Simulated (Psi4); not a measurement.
C₄H₅, charge +1, singlet, geometry from GFN2-xTB of the parent state (a state made from the parent by changing its charge); R2SCAN/STO-3G (Psi4).

Here is a job for Psi4.
```
memory 2 GB

molecule {
1 1
C    -1.45006822   -1.07167082   -0.63158736
C    -0.25920185   -0.56808578   -0.50436756
C     0.13180099    0.47529935    0.45030056
C     1.36582743    0.95156397    0.53475037
H    -2.41592108   -0.96137587   -0.19544851
H     0.55153888   -0.91673113   -1.13669287
H    -0.65429776    0.84357236    1.09483111
H     2.15903411    0.59378581   -0.10123445
H     1.62949575    1.71810851    1.24396860
}

set {
  basis sto-3g
}

energy('r2scan')
print_variables()
```

Q: Predict the main parts of the log of this Psi4 run.

A: 
```
   => Loading Basis Set <=

    Name: STO-3G
    Role: ORBITAL
    Keyword: BASIS

         ---------------------------------------------------------
                                   SCF
               by Justin Turney, Rob Parrish, Andy Simmonett
                          and Daniel G. A. Smith
                              RKS Reference
         ---------------------------------------------------------

  ==> Geometry <==

    Molecular point group: c1
    Full point group: C1

    Geometry (in Angstrom), charge = 1, multiplicity = 1:

       Center              X                  Y                   Z               Mass
    ------------   -----------------  -----------------  -----------------  -----------------
         C           -1.426313807012    -1.047775925514    -0.614650070287    12.000000000000
         C           -0.235447437012    -0.544190885514    -0.487430270287    12.000000000000
         C            0.155555402988     0.499194244486     0.467237849713    12.000000000000
         C            1.389581842988     0.975458864486     0.551687659713    12.000000000000
         H           -2.392166667012    -0.937480975514    -0.178511220287     1.007825032230
         H            0.575293292988    -0.892836235514    -1.119755580287     1.007825032230
         H           -0.630543347012     0.867467254486     1.111768399713     1.007825032230
         H            2.182788522988     0.617680704486    -0.084297160287     1.007825032230
         H            1.653250162988     1.742003404486     1.260905889713     1.007825032230

  Running in c1 symmetry.

  Rotational constants: A =      1.50290  B =      0.15871  C =      0.14355 [cm^-1]
  Rotational constants: A =  45055.91366  B =   4758.08266  C =   4303.60495 [MHz]
  Nuclear repulsion =   97.433005914062079

  Charge       = 1
  Multiplicity = 1
  Electrons    = 28
  Nalpha       = 14
  Nbeta        = 14

  ==> Algorithm <==

  SCF Algorithm Type is DF.
  DIIS enabled.
  MOM disabled.
  Fractional occupation disabled.
  Guess Type is SAD.
  Energy threshold   = 1.00e-06
  Density threshold  = 1.00e-06
  Integral threshold = 1.00e-12

  ==> Primary Basis <==

  Basis Set: STO-3G
    Blend: STO-3G
    Number of shells: 17
    Number of basis functions: 25
    Number of Cartesian functions: 25
    Spherical Harmonics?: true
    Max angular momentum: 1

  ==> DFT Potential <==

   => LibXC <=

    Version 7.1.2
    S. Lehtola, C. Steigemann, M. J. T. Oliveira, and M. A. L. Marques,  SoftwareX 7, 1–5 (2018) (10.1016/j.softx.2017.11.002)

   => Composite Functional: R2SCAN <=

    r2SCAN Meta-GGA XC Functional  (0.1021/acs.jpclett.0c02405)
    J. W. Furness, A. D. Kaplan, J. Ning, J. P. Perdew, J. Sun  J. Phys. Chem. Lett.  11, 8208–8215, 2020

    Deriv               =              1
    GGA                 =           TRUE
    Meta                =           TRUE

    Exchange Hybrid     =          FALSE
    MP2 Hybrid          =          FALSE

   => Exchange Functionals <=

    1.0000   XC_MGGA_X_R2SCAN

   => Correlation Functionals <=

    1.0000   XC_MGGA_C_R2SCAN

   => LibXC Density Thresholds  <==

    XC_MGGA_C_R2SCAN:  1.00E-15
    XC_MGGA_X_R2SCAN:  1.00E-11

   => Molecular Quadrature <=

    Radial Scheme          =       TREUTLER
    Pruning Scheme         =           NONE
    Nuclear Scheme         =       TREUTLER

    Blocking Scheme        =         OCTREE
    BS radius alpha        =              1
    Pruning alpha          =              1
    Radial Points          =             75
    Spherical Points       =            302
    Total Points           =         191930
    Total Blocks           =           1485
    Max Points             =            256
    Max Functions          =             24
    Weights Tolerance      =       1.00E-15

   => Loading Basis Set <=

    Name: (STO-3G AUX)
    Role: JKFIT
    Keyword: DF_BASIS_SCF

  ==> Integral Setup <==

  SCF_SUBTYPE=INCORE selected. In-core MEM_DF algorithm will be used.
  Using in-core AOs.

  ==> MemDFJK: Density-Fitted J/K Matrices <==

    J tasked:                   Yes
    K tasked:                    No
    wK tasked:                   No
    Algorithm:                 Core
    Schwarz Cutoff:           1E-12
    Mask sparsity (%):       0.9600
    Fitting Condition:        1E-10

   => Auxiliary Basis Set <=

  Basis Set: (STO-3G AUX)
    Blend: DEF2-UNIVERSAL-JKFIT
    Number of shells: 130
    Number of basis functions: 390
    Number of Cartesian functions: 456
    Spherical Harmonics?: true
    Max angular momentum: 4

  Minimum eigenvalue in the overlap matrix is 1.7848211627E-01.
  Reciprocal condition number of the overlap matrix is 7.5688912787E-02.
    Using symmetric orthogonalization.

  ==> Pre-Iterations <==

  SCF Guess: Superposition of Atomic Densities via on-the-fly atomic UHF (no occupation information).

   -------------------------
    Irrep   Nso     Nmo
   -------------------------
     A         25      25
   -------------------------
    Total      25      25
   -------------------------

  ==> Iterations <==

                           Total Energy        Delta E     RMS |[F,P]|

   @DF-RKS iter SAD:  -151.53012560351351   -1.51530e+02   0.00000e+00
   @DF-RKS iter   1:  -152.93798657466797   -1.40786e+00   1.06124e-02 DIIS/ADIIS
   @DF-RKS iter   2:  -151.74401370697424    1.19397e+00   3.92881e-02 DIIS/ADIIS
   @DF-RKS iter   3:  -152.97857168008932   -1.23456e+00   7.69138e-03 DIIS/ADIIS
   @DF-RKS iter   4:  -152.99586358500952   -1.72919e-02   4.53410e-03 DIIS/ADIIS
   @DF-RKS iter   5:  -153.00366338277379   -7.79980e-03   1.28795e-03 DIIS/ADIIS
   @DF-RKS iter   6:  -153.00436866177824   -7.05279e-04   3.17307e-04 DIIS/ADIIS
   @DF-RKS iter   7:  -153.00440853504037   -3.98733e-05   4.54677e-05 DIIS
   @DF-RKS iter   8:  -153.00440955308525   -1.01804e-06   1.95720e-05 DIIS
   @DF-RKS iter   9:  -153.00440975283018   -1.99745e-07   2.98036e-06 DIIS
   @DF-RKS iter  10:  -153.00440975829864   -5.46845e-09   2.04014e-07 DIIS
  Energy and wave function converged.

  ==> Post-Iterations <==

   Electrons on quadrature grid:
      Ntotal   =   27.9999956695 ; deviation = -4.331e-06

    Orbital Energies [Eh]
    ---------------------

    Doubly Occupied:

       1A    -10.263960     2A    -10.212365     3A    -10.145183
       4A    -10.117219     5A     -1.037143     6A     -0.939250
       7A     -0.812910     8A     -0.762199     9A     -0.697054
      10A     -0.639507    11A     -0.594849    12A     -0.547293
      13A     -0.535620    14A     -0.433054

    Virtual:

      15A     -0.418353    16A     -0.250233    17A     -0.110180
      18A      0.054485    19A      0.118232    20A      0.143017
      21A      0.204949    22A      0.244033    23A      0.348323
      24A      0.423460    25A      0.490652

    Final Occupation by Irrep:
              A
    DOCC [    14 ]
    NA   [    14 ]
    NB   [    14 ]

  @DF-RKS Final Energy:  -153.00440975829864

   => Energetics <=

    Nuclear Repulsion Energy =             97.4330059140620790
    One-Electron Energy =                -390.3705022241329061
    Two-Electron Energy =                 162.8782185100148183
    DFT Exchange-Correlation Energy =     -22.9451319582426017
    Empirical Dispersion Energy =           0.0000000000000000
    VV10 Nonlocal Energy =                  0.0000000000000000
    Total Energy =                       -153.0044097582986353

Computation Completed

Properties will be evaluated at   0.000000,   0.000000,   0.000000 [a0]

Properties computed using the SCF density matrix

 Multipole Moments:

 ------------------------------------------------------------------------------------
     Multipole            Electronic (a.u.)      Nuclear  (a.u.)        Total (a.u.)
 ------------------------------------------------------------------------------------

 L = 1.  Multiply by 2.5417464519 to convert [e a0] to [Debye]
 Dipole X            :         -2.0588929            1.3017907           -0.7571022
 Dipole Y            :         -1.9637590            1.3094894           -0.6542696
 Dipole Z            :         -1.3564545            0.9281982           -0.4282563
 Magnitude           :                                                    1.0884282

 ------------------------------------------------------------------------------------

  Variable Map:
  ----------------------------------------------------------------------------
  "CURRENT ENERGY"              =>    -153.004409758299
  "CURRENT REFERENCE ENERGY"    =>    -153.004409758299
  "DD SOLVATION ENERGY"         =>       0.000000000000
  "DFT FUNCTIONAL TOTAL ENERGY" =>    -153.004409758299
  "DFT TOTAL ENERGY"            =>    -153.004409758299
  "DFT VV10 ENERGY"             =>       0.000000000000
  "DFT XC ENERGY"               =>     -22.945131958243
  "GRID ELECTRONS ALPHA"        =>      13.999997834737
  "GRID ELECTRONS BETA"         =>      13.999997834737
  "GRID ELECTRONS TOTAL"        =>      27.999995669474
  "NUCLEAR REPULSION ENERGY"    =>      97.433005914062
  "ONE-ELECTRON ENERGY"         =>    -390.370502224133
  "PCM POLARIZATION ENERGY"     =>       0.000000000000
  "PE ENERGY"                   =>       0.000000000000
  "SCF ITERATION ENERGY"        =>    -153.004409758299
  "SCF ITERATIONS"              =>      10.000000000000
  "SCF TOTAL ENERGY"            =>    -153.004409758299
  "TWO-ELECTRON ENERGY"         =>     162.878218510015
  "XC GRID RADIAL POINTS"       =>      75.000000000000
  "XC GRID SPHERICAL POINTS"    =>     302.000000000000
  "XC GRID TOTAL POINTS"        =>  191930.000000000000

  Array Variable Map:
  ----------------------------------------------------------------------------
  "CURRENT DIPOLE"              =>      -0.757102207107 ... -0.428256311137 1 by 3
  "SCF DIPOLE"                  =>      -0.757102207107 ... -0.428256311137 1 by 3
  "SCF TOTAL ENERGIES"          =>    -151.530125603514 ... -153.004409758299 1 by 11
```
